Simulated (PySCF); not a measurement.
Small edits and their spectra

Starting compound: `COC[SiH]1COC1`, C4H10O2Si.

¹H NMR (500 MHz, computed): δ 5.43 (m, 1H), 4.69 (m, 2H), 4.63 (m, 2H), 3.55 (d, 2H), 3.48 (s, 3H). ¹³C{¹H} NMR (computed): δ 69.9 (CH2), 67.3 (CH2), 65.6 (CH3).

Calculated, not measured (PySCF): shieldings: GIAO PBE0/pcSseg-1, coordinates at the GFN2-xTB level. Equivalent nuclei averaged, one conformer, no solvent, no relativistic terms.

References, each an isolated molecule treated in the same way: ¹H (σref 31.72) and ¹³C (σref 186.93) vs TMS. Splittings of carbon signals by F and P are missing where no couplings were computed. Where no couplings were computed, multiplicities follow the n + 1 count of equivalent neighbours, and m marks all less simple cases (inequivalent or close neighbours, rings, F or P nearby). Shifts are as computed. Against solution values, carbons near 30 ppm lie about +3 ppm off and those near 130 ppm about +5 ppm. Of 1309 compounds with measured shifts, 239 miss one by over three times the rms of a fit or turn the order of signals round; such compounds aren't used in these exercises.

Product 1. ¹H NMR (500 MHz, computed): δ 5.72 (m, 1H), 5.55 (d, 2H), 4.69 (m, 2H), 4.19 (m, 2H), 3.66 (s, 3H). ¹³C{¹H} NMR (computed): δ 62.8 (CH2), 56.1 (CH3).

Product 2. ¹H NMR (500 MHz, computed): δ 5.98 (m, 1H), 5.30 (m, 1H), 4.82 (m, 1H), 4.70 (m, 1H), 4.62 (m, 1H), 4.59 (m, 1H), 3.78 (s, 3H). ¹³C{¹H} NMR (computed): δ 119.8 (CH), 69.7 (CH2), 69.6 (CH2), 60.0 (CH3).

Product 3. ¹H NMR (500 MHz, computed): δ 5.49 (m, 1H), 4.84 (s, 3H), 4.70 (m, 2H), 4.65 (m, 2H), 4.00 (d, 2H). ¹³C{¹H} NMR (computed): δ 70.1 (CH2), 58.8 (CH2).

Each product comes from one edit: H on C replaced by F (`CO[C@@H](F)[SiH]1COC1`); C replaced by Si (`CO[SiH2][SiH]1COC1`); C replaced by Si (`[SiH3]OC[SiH]1COC1`). Which is which?

## Answers


- Product 1: C replaced by Si, CO[SiH2][SiH]1COC1. δH 4.69, 4.19: hydrogen on an sp3 CH2 bonded to O and Si; its carbon carries O, which withdraws density. δH 3.66: hydrogen on a methyl carbon bonded to O; its carbon carries O, which withdraws density.
- Product 2: H on C replaced by F, CO[C@@H](F)[SiH]1COC1. δC 60.0: methyl carbon bonded to O; deshielded by the electronegative neighbour. δH 5.98: hydrogen on an sp3 CH bonded to F and O and Si; its carbon carries F and O, an electronegative neighbour.
- Product 3: C replaced by Si, [SiH3]OC[SiH]1COC1. δH 4.84: hydrogen on a silicon bonded to O. δH 4.70, 4.65, 4.00: hydrogen on an sp3 CH2 bonded to O and Si; its carbon carries O, an electronegative neighbour.

Time and hardware: 4 timed runs behind this (PBE0/pcSseg-1 NMR shielding; inputs of 17 atoms) took 60 to 95 s of wall time each, on one thread of Intel Xeon at 2.5 GHz. The hosts were shared, so the times are rough.
